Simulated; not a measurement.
Calculated with an electronic-structure code (gas phase, PBE0-D4/def2-TZVP geometries, no zero-point term in ΔE). CCSD(T)/CBS is the MP2 limit (def2-TZVPP, def2-QZVPP) plus CCSD(T) − MP2 in def2-TZVPP, frozen cores. This one scheme is used for every species, atoms too. For atomizations the MP2-based limit and the directly extrapolated one differ by several kJ/mol either way, and by 10 to 25 for some Ge, Se and Sn compounds, so smaller differences from it don't rank the levels. Functionals use def2-TZVPP. Open shells (•) are unrestricted, without spin–orbit coupling. Spin–orbit coupling would lower the free atoms: a little for Al, C, O, Si. One conformer a species, not always the lowest.

Consider the atomization: `[OH][Al]1[CH2][SiH]1O` → Al• + C• + 5 H• + 2 O• + Si•.

`[OH][Al]1[CH2][SiH]1O`:

Z-matrix (Å, degrees):
```
C
Al 1 1.950
Si 1 1.896 2 74.2
H 1 1.108 2 95.2 3 -107.2
H 1 1.090 2 140.7 3 124.8
O 2 1.690 1 137.5 3 179.4
O 3 1.652 1 120.8 2 -127.9
H 3 1.495 1 109.1 2 105.2
H 6 0.956 2 124.3 1 -167.4
H 7 0.959 3 116.7 1 -118.9
```

```csv
level,ΔE (kJ/mol)
ωB97M-V,3604.3
MP2/def2-TZVPP,3587.7
```

Task: What does CCSD(T)/CBS give? (An estimate is asked.)

Result: The calculation gave: +3612.5 kJ/mol. The listed levels differ from it by -8.2, -24.8 kJ/mol.

Task: What do rigid-rotor, harmonic-oscillator terms from PBE0-D4/def2-TZVP frequencies (298.15 K, 1 bar) make of the CCSD(T)/CBS value? (An estimate is asked.)

Result: Computed: ΔZPE = -161.2 kJ/mol, ΔH = +3489.5 kJ/mol, ΔS = 1025 J/(mol·K), ΔG = +3183.8 kJ/mol. Open shells count their whole term as degenerate.

Largest T1 diagnostic among the species: 0.018.

From r2SCAN to r2SCAN0 (25 % exact exchange), in def2-TZVPP and without D4, ΔE moves by −77.9 kJ/mol: exact exchange takes away binding that semilocal exchange gives to molecules. Leaving LDA and LC-ωPBE aside and taking each functional with its dispersion term where it has one, the values, not all of them listed here, spread over 201.2 kJ/mol, from BHLYP-D4 to PBE-D4. LDA lies +503.5 kJ/mol from PBE without D4, its usual overbinding. At CCSD(T), def2-SVP lies −296.2 kJ/mol from the extrapolated value and def2-TZVPP −113.7 kJ/mol: correlation converges slowly with the basis, and small sets miss more of it in the bonded molecule than in its fragments.

Wall times of runs on species here (10 atoms): PBE-D4/def2-TZVPP single point, 1.2 s; PBE0-D4/def2-TZVPP single point, 1.5 s; CCSD(T)/def2-SVP single point, 1.9 s; wB97M-V/def2-TZVPP single point, 5 s; PBE0-D4/def2-TZVP relaxation, 18 s; PBE0-D4/def2-TZVP vibrational analysis, 73 s. They ran on 4 threads of Intel Xeon 6975P-C. The hosts were shared, so the times are rough. The program was a development build.
